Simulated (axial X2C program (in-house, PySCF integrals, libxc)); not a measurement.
## Spin–orbit effects along a row: molecules with C (ions), PBE0

Calculated with an in-house relativistic program for diatomic molecules, spin-free (one-electron X2C) or two-component (2c: spin–orbit coupling with atomic mean-field Coulomb and Gaunt terms, which also bring small scalar terms), in Dyall basis sets with cores contracted in-house; open shells are unrestricted.

Basis sets: At dyall-cv3z, Au dyall-cv3z, Ba dyall-cv3z, C dyall-v3z, Hg dyall-cv3z, Ir dyall-cv3z, Os dyall-cv3z.

| molecule | spin-free state | Re (Å) | ωe (cm⁻¹) | De (eV) | 2c state | Re 2c (Å) | ωe 2c (cm⁻¹) | De 2c (eV) |
| --- | --- | --- | --- | --- | --- | --- | --- | --- |
| BaC⁺ | M_S = 3/2, Λ = 0 | 2.402 | 486.4 | 3.17 | Ω = 3/2 | 2.401 | 486.6 | 3.17 |
| OsC⁺ | M_S = 3/2, Λ = 0 | 1.674 | 1055.3 | 6.11 | Ω = 3/2 | 1.676 | 1042.2 | 5.77 |
| IrC⁺ | M_S = 0, Λ = 0 | 1.607 | 1212.8 | 6.91 | Ω = 3 | 1.660 | 1079.8 | 6.31 |
| AuC⁺ | M_S = 0, Λ = 0 | 1.781 | 818.1 | 3.24 | Ω = 0 | 1.783 | 817.9 | 3.35 |
| HgC⁺ | M_S = 1/2, Λ = 1 | 2.140 | 426.1 | 1.94 | Ω = 1/2 | 2.117 | 433.4 | 2.01 |
| AtC⁺ | M_S = 0, Λ = 0 | 1.992 | 790.2 | 4.31 | Ω = 0 | 2.022 | 725.0 | n/a |

Fragments in 2c: Ba+ + C, Os+ + C, Ir+ + C, Au+ + C, Hg+ + C, At+ + C. Each entry is the lowest single determinant of a limited PBE0 search at one distance. De goes to single-determinant-based atoms at the same level (for ions the charge split of lowest energy) and is withheld (n/a) where an atom does not fit its ground term or J level. Main or longest-lived isotopes. One determinant is a doubtful description, or other states lie close, for BaC⁺, OsC⁺, IrC⁺; these need not be ground states, and all values refer to the states named. With several unpaired electrons the Ω given is that of one determinant, not necessarily of the lowest component. Some light 2c atoms are not at their ground J level, so De misses part of their lowering (0.04 eV or less). The functionals have no current term, which raises determinants with orbital currents. The lowest determinant changes configuration between the Hamiltonians for IrC⁺, so two states are compared there.

Run times: 12 timed runs behind this (inputs of 2 atoms) took 3.3 to 13 s of wall time each (median 5.8 s), on one thread of Arm Neoverse V1 or Intel Xeon Platinum 8488C (Sapphire Rapids), where recorded. Some hosts were shared, so the times are rough.
